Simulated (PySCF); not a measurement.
Compound: C4H12N2OSi.
Atom-mapped SMILES: `[NH2:1][C@@H:2]1[CH2:3][CH2:4][N:5]([SiH2:6][OH:7])[CH2:8]1`

Structure used (GFN2-xTB), in Å, numbered top down from 1:
```xyz
20
C4H12N2OSi angstrom
N     -2.1953    1.2329    0.8778
C     -1.1481    0.7771   -0.0219
C     -1.4000   -0.6768   -0.4688
C     -0.2493   -1.4658    0.1701
N      0.8373   -0.5191    0.2776
Si     2.1360   -0.4989   -0.8524
O      3.2258    0.6050   -0.3678
C      0.2003    0.6974    0.7282
H     -1.9792    2.1615    1.2250
H     -3.0826    1.2844    0.3885
H     -1.0395    1.4268   -0.9079
H     -1.3554   -0.7582   -1.5543
H     -2.3713   -1.0254   -0.1247
H     -0.5370   -1.7879    1.1779
H      0.0451   -2.3367   -0.4111
H      2.6520   -1.8672   -0.8132
H      1.8873   -0.0144   -2.2098
H      3.5497    0.5955    0.5288
H     -0.0181    0.6176    1.8011
H      0.8370    1.5629    0.5539
```

NICS = −σ at a ghost point: NICS(0) at the centroid of the ring atoms, NICS(1) 1 Å to either side along the normal of their mean plane, zz for the tensor component along that normal. Level: GIAO PBE0/pcSseg-1 (PySCF, non-relativistic, gas phase) on the GFN2-xTB geometry, one conformer.

Ring bond lengths (Å), with Mayer bond orders in brackets: C2–C3 1.542 (1.00), C3–C4 1.535 (1.03), C4–N5 1.445 (0.96), N5–C8 1.445 (0.96), C8–C2 1.545 (0.97).

Q: Give the NICS values of each ring in ppm.

A: 
```csv
ring,type,NICS(0),"NICS(1), two faces","NICS(1)zz, two faces",rms pucker (Å),"centre to ring atoms, mean (Å)"
C2–C3–C4–N5–C8,5-membered ring with N; formal bonds all single,-5.5,-4.5 / -3.0,-5.6 / -3.5,0.17,1.26
```

Q: What can be read from them?

A: 
- C2–C3–C4–N5–C8: mean NICS(1)zz -4.5 ppm, shielded. C2, C3, C4, C8 have four or more neighbours, so the value isn't read as a sign of a π ring current.

Q: Give the inner angles of the rings and the Hirshfeld charges of the ring atoms.

A: 
- C2–C3–C4–N5–C8: C2 103.6° (+0.013 e), C3 104.0° (-0.081 e), C4 105.0° (-0.025 e), N5 104.1° (-0.186 e), C8 106.1° (-0.034 e); sum 522.6° against 540° for a flat convex ring.

Run time: the PBE0/pcSseg-1 NMR shielding run behind this (20 atoms in its input) needed 32 s (wall time) on one thread of Arm Neoverse V2, with a peak memory of 0.92 GiB. The machine was shared with other jobs, which can slow a run.
